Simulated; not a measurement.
**Nudged elastic band run: C2H8AlNOSi**

input.yaml

```yaml
crystal:
  periodic: [false, false, false]
  atoms:
    - { symbol: C, position_ang: [-1.721235, 0.532756, -1.428111] }
    - { symbol: "N", position_ang: [-0.718177, 0.140903, -0.376368] }
    - { symbol: C, position_ang: [-1.363622, -0.327732, 0.832217] }
    - { symbol: O, position_ang: [-2.61478, -0.398292, 1.001366] }
    - { symbol: Al, position_ang: [1.056299, 0.241838, -0.593633] }
    - { symbol: Si, position_ang: [2.362005, -0.434824, 1.166414] }
    - { symbol: H, position_ang: [-1.620648, -0.086839, -2.345264] }
    - { symbol: H, position_ang: [-2.721811, 0.358566, -0.969684] }
    - { symbol: H, position_ang: [-1.622606, 1.602421, -1.71299] }
    - { symbol: H, position_ang: [-0.583807, -0.61945, 1.600924] }
    - { symbol: H, position_ang: [1.490181, 0.769171, -1.940484] }
    - { symbol: H, position_ang: [3.78524, -0.251884, 0.915032] }
    - { symbol: H, position_ang: [2.187001, -1.847071, 1.482601] }
    - { symbol: H, position_ang: [2.073061, 0.291438, 2.396781] }
basis:
  gaussian: { orbitals: STO-3G }
hamiltonian:
  xc: pbe
  dispersion: d4
neb:
  order_check: false
  images: 7
  f_tol: 0.05
  max_iterations: 48
  final_atoms:
    - { symbol: C, position_ang: [-1.68699483, 1.05440944, -1.18810188] }
    - { symbol: "N", position_ang: [-0.76114645, 0.5414941, -0.13322626] }
    - { symbol: C, position_ang: [-0.94859948, -1.4142562, 0.28783278] }
    - { symbol: O, position_ang: [-2.05987395, -1.7394275, 0.68149995] }
    - { symbol: Al, position_ang: [0.70625782, -0.58357183, -0.37285247] }
    - { symbol: Si, position_ang: [2.31957764, -0.42656256, 1.25727236] }
    - { symbol: H, position_ang: [-1.5604322, 0.4461316, -2.10767146] }
    - { symbol: H, position_ang: [-2.75463327, 0.98962116, -0.87456457] }
    - { symbol: H, position_ang: [-1.47497612, 2.11781239, -1.45073426] }
    - { symbol: H, position_ang: [-0.90617424, 1.10012761, 0.75179903] }
    - { symbol: H, position_ang: [0.9410649, -0.95453522, -1.8185636] }
    - { symbol: H, position_ang: [3.47679083, 0.35921138, 0.84546019] }
    - { symbol: H, position_ang: [2.85464019, -1.71972359, 1.66625295] }
    - { symbol: H, position_ang: [1.84160017, 0.20027022, 2.48439824] }
  initial_path:
    images:
      - { positions_ang: [[-1.721235, 0.532756, -1.428111], [-0.718177, 0.140903, -0.376368], [-1.363622, -0.327732, 0.832217], [-2.61478, -0.398292, 1.001366], [1.056299, 0.241838, -0.593633], [2.362005, -0.434824, 1.166414], [-1.620648, -0.086839, -2.345264], [-2.721811, 0.358566, -0.969684], [-1.622606, 1.602421, -1.71299], [-0.583807, -0.61945, 1.600924], [1.490181, 0.769171, -1.940484], [3.78524, -0.251884, 0.915032], [2.187001, -1.847071, 1.482601], [2.073061, 0.291438, 2.396781]] }
      - { positions_ang: [[-1.72565631, 0.51488104, -1.41024089], [-0.76837316, 0.12543213, -0.35103714], [-1.38878708, -0.40174641, 0.83588459], [-2.60872662, -0.5110261, 0.99202183], [1.04026858, 0.24998977, -0.56332978], [2.38013806, -0.44994568, 1.18363696], [-1.71047422, -0.15470725, -2.26420166], [-2.71697611, 0.50117074, -0.96969403], [-1.54275986, 1.53211515, -1.76596554], [-0.55406844, -0.40666089, 1.43942888], [1.51409172, 0.82277705, -1.88840226], [3.80110574, -0.24676306, 0.90509818], [2.18819915, -1.86855785, 1.45847888], [2.07911957, 0.26404236, 2.42712298]] }
      - { positions_ang: [[-1.73007762, 0.49700609, -1.39237078], [-0.81856933, 0.10996127, -0.32570628], [-1.41395217, -0.47576083, 0.83955218], [-2.60267324, -0.62376021, 0.98267766], [1.02423815, 0.25814153, -0.53302657], [2.39827111, -0.46506736, 1.20085992], [-1.80030044, -0.2225755, -2.18313932], [-2.71214122, 0.64377547, -0.96970405], [-1.46291372, 1.4618093, -1.81894107], [-0.52432988, -0.19387179, 1.27793375], [1.53800244, 0.87638311, -1.83632052], [3.81697148, -0.24164213, 0.89516435], [2.18939729, -1.8900447, 1.43435677], [2.08517815, 0.23664673, 2.45746496]] }
      - { positions_ang: [[-1.73449893, 0.47913113, -1.37450067], [-0.86876549, 0.0944904, -0.30037542], [-1.43911725, -0.54977524, 0.84321977], [-2.59661987, -0.73649431, 0.97333349], [1.00820773, 0.2662933, -0.50272335], [2.41640417, -0.48018904, 1.21808288], [-1.89012667, -0.29044375, -2.10207697], [-2.70730634, 0.78638021, -0.96971408], [-1.38306758, 1.39150346, -1.87191661], [-0.49459132, 0.01891732, 1.11643863], [1.56191316, 0.92998916, -1.78423878], [3.83283723, -0.23652119, 0.88523053], [2.19059544, -1.91153154, 1.41023465], [2.09123672, 0.20925109, 2.48780695]] }
      - { positions_ang: [[-1.73892024, 0.46125618, -1.35663057], [-0.91896166, 0.07901953, -0.27504456], [-1.46428234, -0.62378965, 0.84688736], [-2.59056649, -0.84922842, 0.96398932], [0.99217731, 0.27444506, -0.47242014], [2.43453723, -0.49531072, 1.23530584], [-1.97995289, -0.35831199, -2.02101463], [-2.70247145, 0.92898495, -0.96972411], [-1.30322144, 1.32119761, -1.92489215], [-0.46485276, 0.23170643, 0.95494351], [1.58582388, 0.98359522, -1.73215704], [3.84870297, -0.23140026, 0.8752967], [2.19179358, -1.93301839, 1.38611253], [2.09729529, 0.18185546, 2.51814893]] }
      - { positions_ang: [[-1.72593889, 0.60954449, -1.3144984], [-0.87950786, 0.19463818, -0.23958999], [-1.33536162, -0.82140629, 0.70712372], [-2.45789335, -1.07177819, 0.89336698], [0.92069744, 0.05994084, -0.44752822], [2.40579733, -0.47812368, 1.24079747], [-1.87507272, -0.1572011, -2.04267884], [-2.7155119, 0.944144, -0.94593422], [-1.34616011, 1.5203513, -1.80635268], [-0.57518313, 0.44881172, 0.90415739], [1.42463414, 0.49906261, -1.75375868], [3.75572493, -0.08374735, 0.86783757], [2.35750523, -1.87969469, 1.45614764], [2.03337151, 0.18645915, 2.50971126]] }
      - { positions_ang: [[-1.71295753, 0.75783281, -1.27236622], [-0.84005405, 0.31025682, -0.20413541], [-1.20644091, -1.01902293, 0.56736007], [-2.32522022, -1.29432796, 0.82274464], [0.84921756, -0.15456338, -0.4226363], [2.37705743, -0.46093664, 1.2462891], [-1.77019255, 0.0439098, -2.06434304], [-2.72855236, 0.95930306, -0.92214434], [-1.38909878, 1.719505, -1.6878132], [-0.6855135, 0.66591702, 0.85337127], [1.26344439, 0.01453, -1.77536032], [3.6627469, 0.06390556, 0.86037845], [2.52321688, -1.82637099, 1.52618274], [1.96944773, 0.19106284, 2.50127358]] }
      - { positions_ang: [[-1.69997618, 0.90612112, -1.23023405], [-0.80060025, 0.42587546, -0.16868084], [-1.0775202, -1.21663956, 0.42759642], [-2.19254708, -1.51687773, 0.75212229], [0.77773769, -0.36906761, -0.39774438], [2.34831754, -0.4437496, 1.25178073], [-1.66531237, 0.2450207, -2.08600725], [-2.74159282, 0.97446211, -0.89835445], [-1.43203745, 1.91865869, -1.56927373], [-0.79584387, 0.88302232, 0.80258515], [1.10225464, -0.47000261, -1.79696196], [3.56976887, 0.21155847, 0.85291932], [2.68892853, -1.77304729, 1.59621785], [1.90552395, 0.19566653, 2.49283591]] }
      - { positions_ang: [[-1.68699483, 1.05440944, -1.18810188], [-0.76114645, 0.5414941, -0.13322626], [-0.94859948, -1.4142562, 0.28783278], [-2.05987395, -1.7394275, 0.68149995], [0.70625782, -0.58357183, -0.37285247], [2.31957764, -0.42656256, 1.25727236], [-1.5604322, 0.4461316, -2.10767146], [-2.75463327, 0.98962116, -0.87456457], [-1.47497612, 2.11781239, -1.45073426], [-0.90617424, 1.10012761, 0.75179903], [0.9410649, -0.95453522, -1.8185636], [3.47679083, 0.35921138, 0.84546019], [2.85464019, -1.71972359, 1.66625295], [1.84160017, 0.20027022, 2.48439824]] }
```

Run as:

```bash
$ dft run input.yaml --threads 1 --pin off --max-ram 2048MiB --backend cpu --events-out ev --progress --plain --runs-dir out
```

Output, in part (warnings, iteration lines, the closing report on the highest movable image, with atoms numbered from 0):

```
NEB end point (image 0): max|allowed force component| = 1.192e-2 eV/Å (the criterion of neb.relax_end_points is 1.000e-2)
NEB end point (image 8): max|allowed force component| = 1.674e-2 eV/Å (the criterion of neb.relax_end_points is 1.000e-2)
NEB iter   1: max|band force component| = 1.364e1 eV/Å  barrier→ = 5.9919 eV  barrier← = 5.6219 eV  Δτ_max = 0.2000 Å  (236 SCF iters)
NEB iter   2: max|band force component| = 3.457e0 eV/Å  barrier→ = 4.1966 eV  barrier← = 3.8266 eV  Δτ_max = 0.2000 Å  (225 SCF iters)
NEB iter   3: max|band force component| = 3.003e0 eV/Å  barrier→ = 3.8435 eV  barrier← = 3.4735 eV  Δτ_max = 0.1997 Å  (214 SCF iters)
NEB iter   4: max|band force component| = 2.604e0 eV/Å  barrier→ = 3.6451 eV  barrier← = 3.2750 eV  Δτ_max = 0.1988 Å  (195 SCF iters)
NEB iter   5: max|band force component| = 2.468e0 eV/Å  barrier→ = 3.5508 eV  barrier← = 3.1807 eV  Δτ_max = 0.1989 Å  (194 SCF iters)
NEB iter   6: max|band force component| = 2.215e0 eV/Å  barrier→ = 3.4888 eV  barrier← = 3.1188 eV  Δτ_max = 0.1973 Å  (198 SCF iters)
NEB iter   7: max|band force component| = 2.483e0 eV/Å  barrier→ = 3.0572 eV  barrier← = 2.6871 eV  Δτ_max = 0.0994 Å  (201 SCF iters)
NEB iter   8: max|band force component| = 1.732e0 eV/Å  barrier→ = 2.7359 eV  barrier← = 2.3658 eV  Δτ_max = 0.1004 Å  (193 SCF iters)
NEB iter   9: max|band force component| = 8.531e-1 eV/Å  barrier→ = 2.5301 eV  barrier← = 2.1600 eV  Δτ_max = 0.1005 Å  (192 SCF iters)
NEB iter  10: max|band force component| = 7.908e-1 eV/Å  barrier→ = 2.9494 eV  barrier← = 2.5794 eV  Δτ_max = 0.1004 Å  (192 SCF iters)
NEB iter  11: max|band force component| = 8.905e-1 eV/Å  barrier→ = 3.3464 eV  barrier← = 2.9763 eV  Δτ_max = 0.0499 Å  (192 SCF iters)
NEB iter  12: max|band force component| = 6.749e-1 eV/Å  barrier→ = 3.5057 eV  barrier← = 3.1356 eV  Δτ_max = 0.0499 Å  (195 SCF iters)
NEB iter  13: max|band force component| = 5.923e-1 eV/Å  barrier→ = 3.5358 eV  barrier← = 3.1657 eV  CI = image 4  Δτ_max = 0.1002 Å  (196 SCF iters)
NEB iter  14: max|band force component| = 3.534e-1 eV/Å  barrier→ = 3.5098 eV  barrier← = 3.1398 eV  CI = image 4  Δτ_max = 0.0737 Å  (201 SCF iters)
NEB iter  15: max|band force component| = 2.259e-1 eV/Å  barrier→ = 3.4996 eV  barrier← = 3.1296 eV  CI = image 4  Δτ_max = 0.0998 Å  (189 SCF iters)
NEB iter  16: max|band force component| = 1.821e-1 eV/Å  barrier→ = 3.4925 eV  barrier← = 3.1224 eV  CI = image 4  Δτ_max = 0.0924 Å  (195 SCF iters)
NEB iter  17: max|band force component| = 4.413e-1 eV/Å  barrier→ = 3.4883 eV  barrier← = 3.1183 eV  CI = image 4  Δτ_max = 0.0312 Å  (194 SCF iters)
NEB iter  18: max|band force component| = 2.223e-1 eV/Å  barrier→ = 3.4849 eV  barrier← = 3.1149 eV  CI = image 4  Δτ_max = 0.0468 Å  (200 SCF iters)
NEB iter  19: max|band force component| = 1.213e-1 eV/Å  barrier→ = 3.4828 eV  barrier← = 3.1128 eV  CI = image 4  Δτ_max = 0.0410 Å  (195 SCF iters)
NEB iter  20: max|band force component| = 1.011e-1 eV/Å  barrier→ = 3.4816 eV  barrier← = 3.1115 eV  CI = image 4  Δτ_max = 0.0317 Å  (198 SCF iters)
NEB iter  21: max|band force component| = 8.275e-2 eV/Å  barrier→ = 3.4810 eV  barrier← = 3.1110 eV  CI = image 4  Δτ_max = 0.0092 Å  (200 SCF iters)
NEB iter  22: max|band force component| = 3.193e-2 eV/Å  barrier→ = 3.4808 eV  barrier← = 3.1108 eV  CI = image 4  Δτ_max = 0.0000 Å  (341 SCF iters)
Total energy: -19954.01907721 eV, -733.2966757677 hartree
Atom 0 at    -1.704347     0.761072    -1.321430 Å, force     0.007334     0.000614     0.007227 eV/Å
Atom 1 at    -0.692669     0.433192    -0.258462 Å, force     0.008455     0.007287    -0.026284 eV/Å
Atom 2 at    -1.313572    -0.638071     1.064545 Å, force    -0.030193    -0.006551     0.009738 eV/Å
Atom 3 at    -2.354431    -1.251850     0.767544 Å, force     0.021254     0.007905     0.007887 eV/Å
Atom 4 at     0.999843    -0.064472    -0.606274 Å, force    -0.005072     0.001637     0.002450 eV/Å
Atom 5 at     2.372419    -0.441424     1.192799 Å, force     0.000145    -0.002175    -0.001278 eV/Å
Atom 6 at    -1.402663     0.380807    -2.322728 Å, force    -0.000068     0.000527    -0.001865 eV/Å
Atom 7 at    -2.675144     0.279745    -1.054047 Å, force    -0.003190     0.000047    -0.000871 eV/Å
Atom 8 at    -1.865741     1.859194    -1.405907 Å, force    -0.001709    -0.001677    -0.000778 eV/Å
Atom 9 at    -0.872596     0.492495     1.145603 Å, force     0.002776    -0.010550     0.004344 eV/Å
Atom 10 at     1.353856    -0.218243    -2.069501 Å, force     0.001707     0.002031    -0.002151 eV/Å
Atom 11 at     3.775976    -0.190282     0.889947 Å, force    -0.000730     0.000699     0.000875 eV/Å
Atom 12 at     2.309104    -1.821161     1.659608 Å, force     0.000580    -0.000069    -0.000006 eV/Å
Atom 13 at     2.057069     0.389999     2.347103 Å, force    -0.001289     0.000275     0.000711 eV/Å
Dipole moment:     0.118607     0.280361    -0.292071 e Å
```

The forces met the threshold. Neighbouring images differ by up to 2.6 eV, so the band resolves the path poorly. A vibrational analysis at the climbing image gives one clearly imaginary mode, 1688i cm⁻¹: a first-order saddle point. The orbitals stay closed-shell, which can raise the energy where a bond breaks towards radicals; this wasn't checked here. Limits of this set-up: minimal basis.

Final band (atoms are numbered from 1 in the order of the input):

```csv
image,path coordinate (Å),energy (eV),N2–C3 (Å),C3–H10 (Å),N2–H10 (Å)
0,0.00,0.00,1.45,1.13,2.12
1,0.69,0.02,1.45,1.13,2.12
2,1.37,0.19,1.45,1.13,2.12
3,2.06,0.85,1.48,1.11,1.95
4,2.74,3.48,1.81,1.22,1.42
5,3.62,1.39,2.35,2.18,1.05
6,4.49,0.86,2.30,2.46,1.05
7,5.37,0.39,2.12,2.60,1.05
8,6.24,0.37,2.01,2.56,1.06
```

The run took 9 min on 1 thread of Arm Neoverse V1, with other jobs on the host, peak memory 0.11 GiB.
